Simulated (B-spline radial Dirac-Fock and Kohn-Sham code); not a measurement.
# Radiative decay of the L2 hole in No²⁺

System: nobelium as No²⁺, configuration [Rn] 5f14.

Input of the calculation (task.json; shells as n, l, electrons):

```json
{"items": [{
  "Z": 102,
  "q": 2,
  "cfg": [[1, 0, 2], [2, 0, 2], [2, 1, 6], [3, 0, 2], [3, 1, 6], [3, 2, 10], [4, 0, 2], [4, 1, 6], [4, 2, 10], [4, 3, 14], [5, 0, 2], [5, 1, 6], [5, 2, 10], [5, 3, 14], [6, 0, 2], [6, 1, 6]],
  "A": 259,
  "rrms": 5.8989,
  "do": ["binding", "quiet", "decay"],
  "holes": ["K", "L1", "L2", "L3", "M1", "M2", "M3", "M4", "M5", "N1", "N2", "N3", "N4", "N5", "N6", "N7"]
}]}
```

Launch: `python xray_run.py task.json out`

The computed values come from a B-spline atomic structure program: independent-particle rates on relativistic LDA orbitals of the hole state (multipoles up to L = 3, Coulomb Auger matrix elements, transition energies from Dirac-Fock).

```
       line  multipole  energy (eV)  rate (s⁻¹)  share (%)
 Lη (L2-M1)         E1      20572.2    2.32e+14       2.15
      L2-M3         E2      22544.4    1.43e+13      0.133
Lβ1 (L2-M4)         E1      23225.7    8.00e+15       74.3
Lγ5 (L2-N1)         E1      26153.1    6.59e+13      0.612
      L2-N3         E2      26782.7    4.65e+12     0.0432
Lγ1 (L2-N4)         E1      27107.5    1.96e+15       18.2
      L2-N6         E2      27610.7    1.58e+13      0.147
      L2-O1         E1      27762.4    1.87e+13      0.173
Lγ6 (L2-O4)         E1      28089.1    4.41e+14       4.09
      L2-P1         E1      28188.0    3.74e+12     0.0347
```

The listed lines hold 99.9 % of the radiative rate. The radiative width is 7.09 eV in the length form and 7.28 eV in the velocity form; the two differ because the transition energies are not eigenvalue differences of the potential that gave the orbitals.
